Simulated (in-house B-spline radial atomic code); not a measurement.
Whole-atom quantities along the 1-electron series, configuration 1s1. Computed with a B-spline radial code for spherical atoms: non-relativistic Hartree-Fock, average of the configuration, point nuclei.

This level leaves out relativity, spin-orbit splitting included, which matters for heavy ions.

| ion | Z | E/Z² (Eh) | Σ<r²> (bohr²) | n(0)/Z³ (bohr⁻³) | Lamb diamagnetic shielding (ppm) |
| --- | --- | --- | --- | --- | --- |
| Th89+ | 90 | -0.5 | 0.00037037 | 0.31831 | 1597.54 |
| Pa90+ | 91 | -0.5 | 0.00036228 | 0.31831 | 1615.29 |
| U91+ | 92 | -0.5 | 0.00035444 | 0.31831 | 1633.04 |
| Np92+ | 93 | -0.5 | 0.00034686 | 0.31831 | 1650.79 |
| Pu93+ | 94 | -0.5 | 0.00033952 | 0.31831 | 1668.54 |
| Am94+ | 95 | -0.5 | 0.00033241 | 0.31831 | 1686.29 |
| Cm95+ | 96 | -0.5 | 0.00032552 | 0.31831 | 1704.04 |
| Bk96+ | 97 | -0.5 | 0.00031884 | 0.31831 | 1721.79 |
| Cf97+ | 98 | -0.5 | 0.00031237 | 0.31831 | 1739.54 |
| Es98+ | 99 | -0.5 | 0.00030609 | 0.31831 | 1757.29 |
| Fm99+ | 100 | -0.5 | 0.0003 | 0.31831 | 1775.05 |
| Md100+ | 101 | -0.5 | 0.00029409 | 0.31831 | 1792.8 |
| No101+ | 102 | -0.5 | 0.00028835 | 0.31831 | 1810.55 |
| Lr102+ | 103 | -0.5 | 0.00028278 | 0.31831 | 1828.3 |
| Rf103+ | 104 | -0.5 | 0.00027737 | 0.31831 | 1846.05 |
| Db104+ | 105 | -0.5 | 0.00027211 | 0.31831 | 1863.8 |
| Sg105+ | 106 | -0.5 | 0.000267 | 0.31831 | 1881.55 |
| Bh106+ | 107 | -0.5 | 0.00026203 | 0.31831 | 1899.3 |
| Hs107+ | 108 | -0.5 | 0.0002572 | 0.31831 | 1917.05 |
| Mt108+ | 109 | -0.5 | 0.0002525 | 0.31831 | 1934.8 |
| Ds109+ | 110 | -0.5 | 0.00024793 | 0.31831 | 1952.55 |

Question: With what power of Z does the column «Σ<r²> (bohr²)» change over this range?

Answer: A fit of the logarithm of its size against log Z from Z = 90 to 110 has slope -2.00. Unscreened non-relativistic hydrogenic orbitals would give -2.

Time and hardware: 21 timed runs behind this took 0.01 to 0.04 s of wall time each (median 0.02 s), on one thread (processor not recorded).
